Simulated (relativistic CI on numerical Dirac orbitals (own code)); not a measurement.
**Electric-dipole lines of Cm24+**

Method of calculation: Dirac-Coulomb-Breit CI, orbitals from a KLI potential per configuration, model QED (radiative potential, 1s self-energy scaled to tabulated hydrogen-like ionisation energies), unscaled Slater integrals (own radial code, finite nucleus).

Configurations in the expansion (outside the closed core [Kr] 4d10 4f14): 5s2.5p6.5d4, 5s2.5p6.5d3.5f, 5s2.5p5.5d5, 5s2.5p6.5d3.6s, 5s2.5p6.5d3.5g, 5s.5p6.5d5, 5s2.5p5.5d4.5f, 5s2.5p6.5d3.6p, 5s2.5p6.5d2.5f.6s, 5s2.5p5.5d4.5g, 5s.5p6.5d4.5f, 5s2.5p6.5d2.6s.6p, 5s2.5p6.5d3.6d, 5s2.5p5.5d4.6s, 5s2.5p6.5d3.7s, 5s2.5p6.5d3.6f, 5s2.5p6.5d3.7p, 5s2.5p6.5d2.6s2, 5s2.5p6.5d.5f.6s2, 5s2.5p6.5d.5g.6s2, 5s2.5p5.5d2.5f.6s2, 5p6.5d6, 5p5.5d7, 5p5.5d6.5f. Double excitations out of closed p, d and f shells are left out; levels of such configurations are missing from the list, as are those of other unlisted configurations, and high levels can miss mixing partners. These lack a partner that the ground configuration has and come out too high: 5s2.5p5.5d4.5g, 5s2.5p5.5d4.6s.

```csv
λ vac (nm),Lower,Upper,A (s⁻¹),log gf,S velocity/length
7.0722,5s2.5p6.5d4 5D_3 [9],5s2.5p6.5d3.5f 3H°_4 [375],1.13e+12,0.88,0.83
7.0871,5s2.5p6.5d4 3F_3 [5],5s2.5p6.5d3.5f 1G°_4 [326],1.68e+12,1.06,0.81
7.0881,5s2.5p6.5d4 3G_4 [14],5s2.5p6.5d3.5f 1H°_5 [397],1.06e+12,0.95,0.83
7.0914,5s2.5p6.5d4 5D_2 [4],5s2.5p6.5d3.5f 3G°_3 [320],1.12e+12,0.77,0.80
7.1069,5s2.5p6.5d4 3F_4 [3],5s2.5p6.5d3.5f 3H°_5 [311],1.62e+12,1.13,0.84
7.1266,5s2.5p6.5d4 3F_3 [5],5s2.5p6.5d3.5f 3G°_3 [320],6.80e+11,0.56,0.79
7.1294,5s2.5p6.5d4 3H_4 [8],5s2.5p6.5d3.5f 3G°_5 [367],1.53e+12,1.11,0.84
7.1353,5s2.5p6.5d4 1I_6 [11],5s2.5p6.5d3.5f 3I°_7 [380],3.70e+12,1.63,0.86
7.1356,5s2.5p6.5d4 3H_5 [10],5s2.5p6.5d3.5f 3I°_6 [373],2.92e+12,1.46,0.85
7.1390,5s2.5p6.5d4 3F_3 [13],5s2.5p6.5d3.5f 3G°_4 [389],1.23e+12,0.93,0.83
7.1523,5s2.5p6.5d4 3F_4 [3],5s2.5p6.5d3.5f 3G°_5 [304],1.96e+12,1.22,0.82
7.1634,5s2.5p6.5d4 3F_4 [3],5s2.5p6.5d3.5f 3G°_4 [300],8.12e+11,0.75,0.77
7.1640,5s2.5p6.5d4 5D_2 [7],5s2.5p6.5d3.5f 5F°_2 [363],1.35e+12,0.72,0.80
7.1644,5s2.5p6.5d4 3P_0 [1],5s2.5p6.5d3.5f 3D°_1 [196],2.44e+12,0.75,0.78
7.1689,5s2.5p6.5d4 5D_2 [4],5s2.5p6.5d3.5f 3F°_2 [303],1.09e+12,0.62,0.79
7.1710,5s2.5p6.5d4 1I_6 [11],5s2.5p6.5d3.5f 3I°_6 [373],8.32e+11,0.92,0.79
7.1756,5s2.5p6.5d4 5D_3 [9],5s2.5p6.5d3.5f 5F°_3 [365],1.68e+12,0.96,0.79
7.1820,5s2.5p6.5d4 5D_1 [2],5s2.5p6.5d3.5f 3D°_1 [269],1.82e+12,0.63,0.78
7.1858,5s2.5p6.5d4 5D_1 [2],5s2.5p6.5d3.5f 3D°_2 [267],1.52e+12,0.77,0.80
7.1886,5s2.5p6.5d4 3G_4 [14],5s2.5p6.5d3.5f 3G°_5 [382],1.82e+12,1.19,0.81
7.1896,5s2.5p6.5d4 3H_4 [8],5s2.5p6.5d3.5f 3F°_4 [361],1.28e+12,0.95,0.79
7.1906,5s2.5p6.5d4 3H_5 [10],5s2.5p6.5d3.5f 3G°_5 [367],8.60e+11,0.87,0.78
7.2047,5s2.5p6.5d4 3F_3 [13],5s2.5p6.5d3.5f 3H°_4 [375],8.49e+11,0.77,0.80
7.2218,5s2.5p6.5d4 5D_2 [4],5s2.5p6.5d3.5f 5D°_1 [289],2.37e+12,0.75,0.79
7.2416,5s2.5p6.5d4 3F_3 [5],5s2.5p6.5d3.5f 3G°_3 [294],9.95e+11,0.74,0.78
7.2711,5s2.5p6.5d4 3F_4 [3],5s2.5p6.5d3.5f 3F°_4 [277],1.37e+12,0.99,0.76
7.2828,5s2.5p6.5d4 3F_4 [17],5s2.5p6.5d3.5f 1H°_5 [397],1.07e+12,0.97,0.83
7.3245,5s2.5p6.5d4 3F_3 [5],5s2.5p6.5d3.5f 3F°_4 [277],5.41e+11,0.59,0.82
7.3767,5s2.5p6.5d4 3F_3 [5],5s2.5p6.5d3.5f 3D°_2 [267],8.76e+11,0.55,0.76
7.6794,5s2.5p6.5d4 1I_6 [11],5s2.5p6.5d3.5f 3H°_6 [319],1.04e+12,1.08,0.76
```

Terms are leading LS components. Brackets give the number of a level in order of energy, since labels repeat. The list gives strong lines, with weight on those to low levels, among the lowest 400 of 9729 levels, so that lines to higher ones, which can be the strongest, are missing. Levels whose partners in the same complex of configurations lie outside the list can be far off, and so can their lines. Rates are taken at the computed energies, electric ones in the length gauge. A velocity-to-length ratio far from 1 marks an uncertain rate.

At this charge energies of transitions that change n are usually good to better than 1 %, and those within a shell (Δn = 0) to a few per cent. Terms inside the open d or f shell come out 10 to 20 % too wide with unscaled integrals.

LS names give the leading component of a level, which can be under half, so a name can repeat, a term be missing and a line seem to break the LS rules.

The calculation behind this needed 25 s of wall time on one thread of Intel Xeon Platinum 8259CL (Skylake/Cascade Lake). The host was shared with other jobs.
